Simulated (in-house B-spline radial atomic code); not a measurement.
Successive ionisation energies of curium; each step leads to the configuration of the next row (after the last: [He] 2s2 2p1/2(2) 2p3/2(3)). Dirac energy differences include first-order Breit, QED and recoil terms. NIST's values go from ground level to ground level; the uncertainty of those that are theory runs from under 0.1 % in few-electron ions to several per cent in heavy many-electron ones. Computed with a B-spline radial code for spherical atoms: Dirac-Hartree-Fock, jj configuration that fills j = l - 1/2 first, finite nuclei.

A number in brackets counts the electrons of a j subshell.

```json
{"ion": "Cm74+", "configuration": "[Ar] 3d3/2(4)", "ionisation energy (eV)": "9626.0", "tabulated value (eV)": "9630", "tabulated kind": "tabulated theory", "computed minus tabulated (eV)": "-4", "highest orbital": "3d3/2", "largest mean radius (bohr)": "0.14029"}
{"ion": "Cm75+", "configuration": "[Ar] 3d3/2(3)", "ionisation energy (eV)": "9821.2", "tabulated value (eV)": "9820", "tabulated kind": "tabulated theory", "computed minus tabulated (eV)": "1", "highest orbital": "3d3/2", "largest mean radius (bohr)": "0.13964"}
{"ion": "Cm76+", "configuration": "[Ar] 3d3/2(2)", "ionisation energy (eV)": "10018.2", "tabulated value (eV)": "10020", "tabulated kind": "tabulated theory", "computed minus tabulated (eV)": "-2", "highest orbital": "3d3/2", "largest mean radius (bohr)": "0.13899"}
{"ion": "Cm77+", "configuration": "[Ar] 3d3/2(1)", "ionisation energy (eV)": "10216.9", "tabulated value (eV)": "10220", "tabulated kind": "tabulated theory", "computed minus tabulated (eV)": "-3", "highest orbital": "3d3/2", "largest mean radius (bohr)": "0.13835"}
{"ion": "Cm78+", "configuration": "[Ne] 3s2 3p6", "ionisation energy (eV)": "10754.3", "tabulated value (eV)": "10760", "tabulated kind": "tabulated theory", "computed minus tabulated (eV)": "-6", "highest orbital": "3p3/2", "largest mean radius (bohr)": "0.13771"}
{"ion": "Cm79+", "configuration": "[Ne] 3s2 3p1/2(2) 3p3/2(3)", "ionisation energy (eV)": "?", "tabulated value (eV)": "?", "tabulated kind": "tabulated theory", "computed minus tabulated (eV)": "?", "highest orbital": "?", "largest mean radius (bohr)": "?"}
{"ion": "Cm80+", "configuration": "[Ne] 3s2 3p1/2(2) 3p3/2(2)", "ionisation energy (eV)": "11096.7", "tabulated value (eV)": "11100", "tabulated kind": "tabulated theory", "computed minus tabulated (eV)": "-3", "highest orbital": "3p3/2", "largest mean radius (bohr)": "0.13664"}
{"ion": "Cm81+", "configuration": "[Ne] 3s2 3p1/2(2) 3p3/2(1)", "ionisation energy (eV)": "11269.4", "tabulated value (eV)": "11270", "tabulated kind": "tabulated theory", "computed minus tabulated (eV)": "-1", "highest orbital": "3p3/2", "largest mean radius (bohr)": "0.13613"}
{"ion": "Cm82+", "configuration": "[Ne] 3s2 3p1/2(2)", "ionisation energy (eV)": "12740.9", "tabulated value (eV)": "12740", "tabulated kind": "tabulated theory", "computed minus tabulated (eV)": "1", "highest orbital": "3p1/2", "largest mean radius (bohr)": "0.12917"}
{"ion": "Cm83+", "configuration": "[Ne] 3s2 3p1/2(1)", "ionisation energy (eV)": "12945.9", "tabulated value (eV)": "12950", "tabulated kind": "tabulated theory", "computed minus tabulated (eV)": "-4", "highest orbital": "3p1/2", "largest mean radius (bohr)": "0.12877"}
{"ion": "Cm84+", "configuration": "[Ne] 3s2", "ionisation energy (eV)": "?", "tabulated value (eV)": "?", "tabulated kind": "tabulated theory", "computed minus tabulated (eV)": "?", "highest orbital": "?", "largest mean radius (bohr)": "?"}
{"ion": "Cm85+", "configuration": "[Ne] 3s1", "ionisation energy (eV)": "?", "tabulated value (eV)": "?", "tabulated kind": "tabulated theory", "computed minus tabulated (eV)": "?", "highest orbital": "?", "largest mean radius (bohr)": "?"}
{"ion": "Cm86+", "configuration": "[He] 2s2 2p6", "ionisation energy (eV)": "27738.0", "tabulated value (eV)": "27740", "tabulated kind": "tabulated theory", "computed minus tabulated (eV)": "-2", "highest orbital": "2p3/2", "largest mean radius (bohr)": "0.052272"}
```

Question: Fill in the row of Cm79+.

Answer: ionisation energy (eV): 10925.0; tabulated value (eV): 10920; computed minus tabulated (eV): 5; highest orbital: 3p3/2; largest mean radius (bohr): 0.13715.

Question: Fill in the row of Cm84+.

Answer: ionisation energy (eV): 13355.4; tabulated value (eV): 13350; computed minus tabulated (eV): 5; highest orbital: 3s1/2; largest mean radius (bohr): 0.12838.

Question: Fill in the row of Cm85+.

Answer: ionisation energy (eV): 13546.3; tabulated value (eV): 13550; computed minus tabulated (eV): -4; highest orbital: 3s1/2; largest mean radius (bohr): 0.12794.

Question: Where is the largest jump?

Answer: From Cm85+ to Cm86+, by a factor of 2.05 (13546 to 27738 eV); the highest orbital goes from 3s1/2 to 2p3/2.

Cost: 14 timed runs behind this took 0.12 to 0.68 s of wall time each (median 0.25 s), on one thread (processor not recorded).
